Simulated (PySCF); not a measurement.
A series of substituents X on one scaffold: SiH2Cl-X. Isolated molecules, 0 K electronic values unless said otherwise. One relaxed conformer stands for each flexible species; it need not be the lowest. Strings in code marks are SMILES.

The S1 excitation (TDA) from two functionals at the same geometries (PBE0-D4/def2-TZVP), both in PySCF: PBE-D3(BJ)/def2-TZVP and B3LYP-D3(BJ)/def2-TZVP. B3LYP has the VWN-RPA correlation part, as in Gaussian. Excitations are Tamm–Dancoff values on a coarser integration grid. The basis has no diffuse functions, so Rydberg states are missing or too high.

```tsv
species	PBE-D3(BJ)/def2-TZVP (eV)	B3LYP-D3(BJ)/def2-TZVP (eV)
X = iodo	5.25	5.51
X = acetyl	3.46	3.59
X = silyl (`[SiH2](Cl)[SiH3]`)	5.88	6.26
X = methylthio (`Cl[SiH2]SC` (C–S–Si–Cl torsion 64°))	5.29	5.57
X = selanyl	5.27	5.39
X = cyclopropyl	6.77	7.32
```

Over these rows, drawn at random from the members with no instability flagged (it was tested for open shells, ions and some series alone), PBE minus B3LYP-D3(BJ): mean -0.29 eV, from -0.55 eV to -0.12 eV.
